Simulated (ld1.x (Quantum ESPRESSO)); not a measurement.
Plane-wave convergence, PAW potential for uranium (U)

```json
{"Element": "uranium (U)", "Generator": "ld1.x (Quantum ESPRESSO) 7.5", "Type": "PAW", "Functional": "LDA (PZ)", "Relativity": "scalar-relativistic", "Frozen core": "[Xe] 4f14 5d10", "Valence charge": "14", "Reference configuration": "5f3 6s2 6p6 6d1 7s1.75 7p0.25", "Partial waves": "6s (bound): rcut 2.05, rcutus 2.20 bohr; 7s (bound): rcut 2.05, rcutus 2.20 bohr; 6p (bound): rcut 2.35, rcutus 2.60 bohr; 7p (bound): rcut 2.35, rcutus 2.60 bohr; 6d (bound): rcut 2.50, rcutus 3.40 bohr; 6d channel at 3.7 Ry: rcut 2.50, rcutus 3.40 bohr; 5f (bound): rcut 1.25, rcutus 1.40 bohr; 5f channel at 1.65 Ry: rcut 1.25, rcutus 1.40 bohr", "Local potential": "all-electron potential smoothed inside 3.35 bohr (lloc = -1)", "Core correction": "a·sin(br)/r model core inside 0.85 bohr", "Augmentation charge": "PSQ, inside the norm-conserving radii"}
```

The pseudo-atom Hamiltonian at the reference potential is diagonalised in spherical Bessel functions j_l(qr) that vanish at 20 bohr, with q² up to the cutoff. All-electron valence levels (Ry): 6s -3.5611, 7s -0.3409, 6p -1.7441, 7p -0.1041, 6d -0.2029, 5f -0.2824.

How do the lowest levels (Ry) of each channel move with the cutoff, and are there ghosts?

```tsv
cutoff (Ry)	s #1	s #2	s #3	p #1	p #2	d #1	d #2	f #1	Σ f·Δε (mRy)
8	-3.5434	-0.3325	-0.0120	-1.7297	-0.0948	-0.2028	0.0377	0.0835	1238.4
15	-3.5608	-0.3405	-0.0132	-1.7438	-0.1034	-0.2031	0.0375	0.0833	1101.8
25	-3.5610	-0.3412	-0.0133	-1.7441	-0.1041	-0.2032	0.0375	0.0829	1096.7
40	-3.5611	-0.3412	-0.0133	-1.7442	-0.1041	-0.2032	0.0375	-0.0558	680.4
50	-3.5611	-0.3413	-0.0133	-1.7442	-0.1042	-0.2032	0.0375	-0.2242	175.0
70	-3.5611	-0.3413	-0.0133	-1.7442	-0.1042	-0.2032	0.0375	-0.2807	5.7
100	-3.5611	-0.3413	-0.0133	-1.7442	-0.1042	-0.2032	0.0375	-0.2820	1.6
140	-3.5611	-0.3413	-0.0133	-1.7442	-0.1042	-0.2032	0.0375	-0.2824	0.4
400	-3.5611	-0.3413	-0.0133	-1.7442	-0.1042	-0.2032	0.0375	-0.2826	0.0
```

Result: no extra level below or beside the all-electron valence levels (s, p, d, f tested); 10 mRy is reached at 70 Ry and 1 mRy at 110 Ry.

Test run stopped at test 8 of 9 (negative rho).

Run time: the run behind this took 4.7 s on one thread (processor not recorded).
